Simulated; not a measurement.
Relaxation path of [H6NSi2]+ (intended: bonds 1 H–N, 5 H–Si, 2 N–Si) (all coordinates scaled by 0.88). Calculation: B3LYP (VWN5)/def2-TZVP, restricted.

```xyz
9

Si     1.4813    -0.3264    -0.2523
N      0.2791     0.3513     0.2412
Si    -1.3157     0.0686     0.0669
H      1.3065    -1.3594    -0.9743
H      2.6235     0.1428     0.0537
H      0.4106     1.0652     0.7594
H     -1.5425    -0.9002     0.8773
H     -1.4195    -0.2384    -1.1753
H     -1.8234     1.1965     0.4035
```
Charge +1, spin multiplicity 1.

Energy above the end point at the optimiser's evaluations (trial steps that it rejected included):

(evaluation, kcal/mol): (1, 99.64); (2, 19.29); (3, 1.76); (4, 4.29); (5, 0.71); (6, 0.48); (7, 0.25); (8, 0.92); (9, 0.08); (10, 0.03); (11, 0.02); (12, 0.00); (13, 0.00); (14, 0.00)

Distances along the way (Å):

```tsv
evaluation	N2–Si3	Si1–H5	Si1–H4
1	1.63	1.27	1.27
3	1.79	1.45	1.45
6	1.83	1.47	1.47
8	1.83	1.48	1.48
11	1.82	1.47	1.47
14	1.82	1.47	1.46
```

Outcome: the intended bonds are there; minimum (Cs).
